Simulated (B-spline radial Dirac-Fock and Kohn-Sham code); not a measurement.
The computed values come from a radial atomic solver: Dirac-Fock ΔSCF + Breit + QED. Free neutral atoms.

Question: Order these X-ray lines by photon energy, lowest first.
A. Ge Kβ1
B. Hf Lβ6
C. Po Lα1
D. Os Lη
E. W Lβ1
F. Yb Lγ3

Answer: B (9017.9 eV), D (9328.6 eV), E (9671.9 eV), F (10143.7 eV), A (10979.4 eV), C (11129.1 eV).
